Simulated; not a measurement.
[Cu(SeMe)2]- (C2H6CuSe2⁻), relaxed as a singlet with RKS B3LYP-D4/def2-SVPD, starting from the GFN2-xTB geometry. Force threshold 0.02 eV/Å.

The relaxation made no stability test and no search for a lower SCF solution.

Start:

```xyz
11

Cu    0.0545   -0.0299   -0.0519
Se    1.7572    0.7586    1.3114
C     1.9087    2.5547    0.5359
H     2.1579    2.4604   -0.5184
H     2.6968    3.0862    1.0643
H     0.9592    3.0718    0.6539
Se   -1.6548   -0.8170   -1.4072
C    -1.9314   -2.5420   -0.5140
H    -1.0081   -3.1145   -0.5602
H    -2.7288   -3.0675   -1.0347
H    -2.2112   -2.3609    0.5210
```

| step | energy (eV) | largest force component (eV/Å) | SCF passes |
| --- | --- | --- | --- |
| 1 | -177496.3777 | 0.577 | 16 |
| 2 | -177496.4215 | 0.125 | 21 |
| 3 | -177496.4230 | 0.027 | 22 |
| 4 (rejected) | -177496.4229 | 0.138 | 20 |
| 5 | -177496.4234 | 0.016 | 21 |
| 6 | -177496.4243 | 0.137 | 22 |
| 7 | -177496.4259 | 0.130 | 20 |
| 8 | -177496.4279 | 0.265 | 21 |
| 9 | -177496.4356 | 0.173 | 21 |
| 10 | -177496.4434 | 0.156 | 22 |
| 11 | -177496.4497 | 0.265 | 21 |
| 12 | -177496.4567 | 0.169 | 20 |
| 13 | -177496.4634 | 0.070 | 21 |
| 14 | -177496.4661 | 0.176 | 20 |
| 15 | -177496.4699 | 0.062 | 23 |
| 16 | -177496.4716 | 0.028 | 21 |
| 17 (rejected) | -177496.4715 | 0.103 | 21 |
| 18 | -177496.4726 | 0.026 | 21 |
| 19 | -177496.4729 | 0.046 | 21 |
| 20 | -177496.4731 | 0.027 | 22 |
| 21 | -177496.4733 | 0.005 | 23 |

Force components are those of the run's own axes.

End:

```tsv
atom	x (Å)	y (Å)	z (Å)
Cu1	0.7752	-0.4350	-0.7200
Se2	2.4562	0.6079	0.4854
C3	1.6356	2.4138	0.6712
H4	1.5281	2.8926	-0.3109
H5	2.2868	3.0350	1.3023
H6	0.6462	2.3424	1.1410
Se7	-0.9293	-1.4645	-1.9042
C8	-1.9509	-2.2368	-0.3783
H9	-1.3495	-2.9890	0.1488
H10	-2.8607	-2.7155	-0.7676
H11	-2.2378	-1.4510	0.3324
```

By distances, no bond broke or formed. The bond that changes most is Se2–C3, from 1.96 to 1.99 Å (atoms count from 1).

The force fell under the threshold at step 5, but the optimiser went on and released 0.050 eV more. No frequencies were taken in this run, so the end may be a saddle point.

Hardware: 4 threads of Arm Neoverse N1 on a shared host. Wall time 3.7 min, peak host memory 0.78 GiB.
